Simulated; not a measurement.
Program: an electronic-structure code. Geometries: PBE0-D4/def2-TZVP. ΔE: electronic, gas phase. CCSD(T)/CBS is the MP2 limit (def2-TZVPP, def2-QZVPP) plus CCSD(T) − MP2 in def2-TZVPP, frozen cores. This one scheme is used for every species. DFT in def2-TZVPP. No spin–orbit coupling; open shells (•) take unrestricted orbitals.

Reaction (hydrogen abstraction from a C–H bond): `C[Si](F)(F)F` + `[SiH3]`• → `[CH2][Si](F)(F)F`• + SiH₄

```tsv
level	ΔE (kcal/mol)
r2SCANh-D4	13.3
BHLYP-D4	10.8
ωB97M-V	13.1
HF/def2-SVP	7.3
```

Task: What does CCSD(T)/CBS give? (Best estimate.)

Result: Computed: +13.2 kcal/mol. The listed levels differ from it by 0.1, -2.4, -0.1, -5.9 kcal/mol.

Largest T1 diagnostic among the species: 0.015.

From BLYP to BHLYP (50 % exact exchange), in def2-TZVPP and without D4, ΔE moves by −2.5 kcal/mol. In def2-TZVPP, CCSD(T) changes the Hartree–Fock value by +7.3 kcal/mol (the triples alone add +0.9 kcal/mol) and MP2 changes it by +9.5 kcal/mol.

CCSD(T)/CBS has its own doubt, a few kJ/mol and more with outer-core shells, so smaller differences from it don't rank the levels.

Wall-clock times of runs on species here (4 to 8 atoms): PBE0-D4/def2-TZVPP single point (4 runs), 0.45 to 3.3 s each; PBE0-D4/def2-TZVP vibrational analysis (4 runs), 9 to 79 s each. They ran on 2 to 4 threads of AMD EPYC 7R13 or Arm Neoverse V1 (where recorded). Some hosts were shared, and the program was a development build.
